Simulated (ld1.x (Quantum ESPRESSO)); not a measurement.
# PBE TM dataset for K, scalar-relativistic all-electron reference.

potassium (K), norm-conserving Troullier–Martins (Kleinman–Bylander form), made with ld1.x (Quantum ESPRESSO) 7.5 (PBE, scalar-relativistic). Core [Ne], reference 3s2 3p6 3d0 4s0.5 4p0 (charge +0.5). Waves: 3s (bound): rc 1.10 bohr; 3p (bound): rc 1.70 bohr; 3d (bound, empty): rc 4.20 bohr. Local part: all-electron potential smoothed inside 2.50 bohr (lloc = -2). Core correction: none.

Occupied shells without a wave of their own: 4s. They enter only through the test configuration that unscreens the potential.

All-electron outer shells of the reference configuration (PBE, scalar-relativistic, ld1.x):

| shell | level (eV) | outermost node (bohr) | outermost maximum (bohr) |
| --- | --- | --- | --- |
| 2p | -282.96 | – | 0.26 |
| 3s | -38.16 | 0.48 | 1.08 |
| 3p | -21.62 | 0.45 | 1.15 |
| 4s | -4.28 | 1.58 | 3.78 |
| 4p | -2.39 | 1.85 | 5.11 |
| 3d | -1.53 | – | 2.98 |

(1) Estimate the cutoffs (Ry, on a coarse ladder) from which the occupation-weighted sum of valence levels, in a spherical-Bessel basis at the reference potential, stays within 10 and 1 mRy of its value at 400 Ry.

(2) What does a ghost test show?

(3) Which valence shell sets the plane-wave cutoff?

(4) Tests: 3s2 3p6 3d0 4s1 4p0; 3s2 3p6 3d0 4s0 4p0; 3s2 3p6 3d0 4s0 4p1; 3s2 3p6 3d0.5 4s0.5 4p0; 3s1 3p6 3d0 4s1 4p0; 3s2 3p6 3d1 4s0 4p0; 3s2 3p5 3d0 4s1 4p0. Which has the largest error in its energy relative to the reference configuration, and how large is it?

Answers

(1) 80 Ry and 110 Ry.

(2) No extra level below or beside the all-electron valence levels (s, p, d, f tested).

(3) 3s: its level needs 100 Ry to come within 1 mRy, against 35 Ry for 4s.

(4) 3s1 3p6 3d0 4s1 4p0, with -147 meV (all-electron minus pseudo) on +40.35 eV.

The run behind this took 2.5 s (wall time) on one thread (processor not recorded).
